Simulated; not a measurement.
CH$_{7}$ClOSi$_{2}$, SMILES `O[SiH2]C[SiH2]Cl`. Total charge 0; spin multiplicity 1. Geometry: relaxed with PBE0-D4/def2-TZVP. It is one conformer, not always the lowest.

```xyz
12

O    -1.812    1.064    0.523
Si   -0.722    1.103   -0.715
C     0.399   -0.393   -0.695
Si    0.975   -0.866    1.007
Cl    2.457   -2.298    0.881
H    -2.556    0.464    0.459
H    -1.420    1.184   -2.029
H     0.081    2.327   -0.489
H     1.276   -0.171   -1.315
H    -0.105   -1.254   -1.148
H     1.554    0.297    1.721
H    -0.126   -1.457    1.801
```

Task: What is the dipole moment at PBE/def2-TZVPP? (Estimate.)

Result: Computed: 2.10 D, with components (-1.69, -0.16, -1.24) D in this frame, pointing from negative to positive charge.

Task: And with r2SCAN, B3LYP, ωB97M-V? (Best estimate.)

Result: The calculation gave: r2SCAN 2.15 D, B3LYP 2.15 D, ωB97M-V 2.16 D.

Task: Give the Mulliken charges with PBE, B3LYP, r2SCAN in def2-TZVPP. (Best estimate.)

Result: the program gave:
| atom | PBE | B3LYP | r2SCAN |
| --- | --- | --- | --- |
| O1 | -0.36 | -0.40 | -0.42 |
| Si2 | 0.39 | 0.48 | 0.50 |
| C3 | -0.30 | -0.34 | -0.33 |
| Si4 | 0.36 | 0.44 | 0.46 |
| Cl5 | -0.24 | -0.27 | -0.27 |
| H6 | 0.19 | 0.18 | 0.20 |
| H7 | -0.08 | -0.09 | -0.10 |
| H8 | -0.07 | -0.08 | -0.08 |
| H9 | 0.11 | 0.11 | 0.09 |
| H10 | 0.11 | 0.10 | 0.09 |
| H11 | -0.05 | -0.06 | -0.07 |
| H12 | -0.06 | -0.07 | -0.08 |

B3LYP here is the variant with VWN-RPA as its local correlation; programs differ in this.

Wall times of runs on this molecule (12 atoms): PBE0-D4/def2-TZVPP single point, 5.5 s; wB97M-V/def2-TZVPP single point, 17 s; PBE0-D4/def2-TZVP relaxation, 67 s. They ran on 4 threads of Arm Neoverse V2. The hosts were shared, so the times are rough. The program was a development build.
